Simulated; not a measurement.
C3H4Se (`C#C[Se]C`), relaxed with RKS PBE0-D4/def2-TZVP from a PBE-D4/def2-SVP geometry. The force threshold is 0.005 eV/Å; the program also tests the step.

The species carries charge 0 and has multiplicity 1.

Start:

```xyz
8

C     0.761    1.164    1.941
C     0.323    1.091    0.795
Se   -0.329    1.075   -0.915
C    -0.453   -0.879   -1.147
H     1.147    1.223    2.949
H     0.549   -1.333   -1.050
H    -1.152   -1.302   -0.403
H    -0.846   -1.038   -2.169
```

```csv
step,energy (eV),largest force (eV/Å),largest move (Å)
1,-68513.1431,1.645,0.000
2,-68513.1976,0.157,0.046
3,-68513.1994,0.026,0.006
4,-68513.1994,0.014,0.003
5,-68513.1995,0.004,0.006
```

End:

```xyz
8

C     0.750    1.143    1.911
C     0.320    1.083    0.787
Se   -0.329    1.065   -0.914
C    -0.447   -0.867   -1.130
H     1.129    1.193    2.904
H     0.542   -1.308   -1.031
H    -1.133   -1.277   -0.393
H    -0.833   -1.033   -2.135
```

Run time 24 s (2 threads of an Arm Neoverse V1 on a shared host); peak host memory 0.37 GiB.
